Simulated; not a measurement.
The numbers below are computed, except where a source is named.
Kinetic energies: the exact non-interacting value of the Kohn-Sham orbitals and orbital-free approximations, as 100 (|E| - |E exact|)/|E exact|, negative where the magnitude is too small. Species: No2+ [Rn] 5f14; Gd3+ [Xe] 4f7. Code: a radial shooting solver on a logarithmic mesh with Libxc functionals. Model: non-relativistic Kohn-Sham, exchange-only PBE, spin-polarised, spherical densities, point nucleus. Every spin shell is full or empty, so the densities are truly spherical. Functionals are evaluated on that one density, not self-consistently.

functional          No2+     Gd3+
exact (hartree)  32787.4  10818.7
Thomas-Fermi       -4.26    -4.99
von Weizsacker    -67.39   -61.70
TF + vW/9          -0.63    -0.73
TF + vW/5          +2.27    +2.67
LC94               +0.04    -0.01
APBEK              +0.06    +0.03
revAPBEK           +0.18    +0.19
Perdew 92          -0.63    -0.73
Thakkar            -0.84    -0.73
LKT               +14.53   +17.38
PG1               +11.30   +13.58
DePristo-Kress     -0.19    -0.20
Ernzerhof          -0.45    -0.49

Of two timed runs behind this, the shorter needed 0.28 s of wall time and the longer 0.36 s, on one thread (processor not recorded).
